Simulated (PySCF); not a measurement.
## The 18-electron isoelectronic series, non-relativistic

All values are computed (PySCF 2.14, energy differences of UHF-based or UKS calculations, no spin-orbit coupling). Each ion has its own even-tempered basis scaled to its charge (16s10p4d4f for the first); frozen: 1s2. Ionisation energies in eV.

```
  ion  configuration     UHF     LDA     PBE    PBE0  r2SCAN  MP2 (outer shells)  CCSD (outer shells)  NIST (with spin-orbit, Breit and QED)
 W⁵⁶⁺      [Ar] (1S)  5642.5  5643.5  5644.2  5644.3  5645.0              5643.4               5643.3                           5719 ± 5 (s)
Os⁵⁸⁺      [Ar] (1S)  6019.2  6020.2  6020.8  6021.0  6021.7              6020.0               6019.9                           6115 ± 6 (t)
Pt⁶⁰⁺      [Ar] (1S)  6408.1  6409.0  6409.7  6409.9  6410.6              6408.9               6408.8                          6517 ± 10 (t)
Hg⁶²⁺      [Ar] (1S)  6808.9  6809.8  6810.6  6810.7  6811.5              6809.8               6809.6                          6933 ± 15 (t)
Pb⁶⁴⁺      [Ar] (1S)  7222.0  7222.8  7223.6  7223.8  7224.6              7222.8               7222.7                          7362 ± 24 (t)
Po⁶⁶⁺      [Ar] (1S)  7647.0  7647.8  7648.6  7648.8  7649.6              7647.8               7647.7                          7810 ± 40 (t)
Rn⁶⁸⁺      [Ar] (1S)  8084.2  8084.9  8085.8  8086.0  8086.8              8085.0               8084.9                          8260 ± 50 (t)
Ra⁷⁰⁺      [Ar] (1S)  8533.7  8534.4  8535.3  8535.5  8536.2              8534.5               8534.4                          8730 ± 60 (t)
Th⁷²⁺      [Ar] (1S)  8994.8  8995.5  8996.5  8996.7  8997.5              8995.7               8995.6                          9220 ± 70 (t)
Pa⁷³⁺      [Ar] (1S)  9230.2     n/a     n/a     n/a     n/a              9231.0               9230.9                          9460 ± 90 (t)
```

Each ion has its own basis, so a series isn't perfectly smooth.

NIST values marked (s) are semi-empirical, (t) theoretical. Open shells are high-spin determinants of the terms that Hund's rules give.

All relativistic terms are absent from the calculated values; where these lie close to NIST, scalar and spin-orbit shifts of opposite sign can cancel.
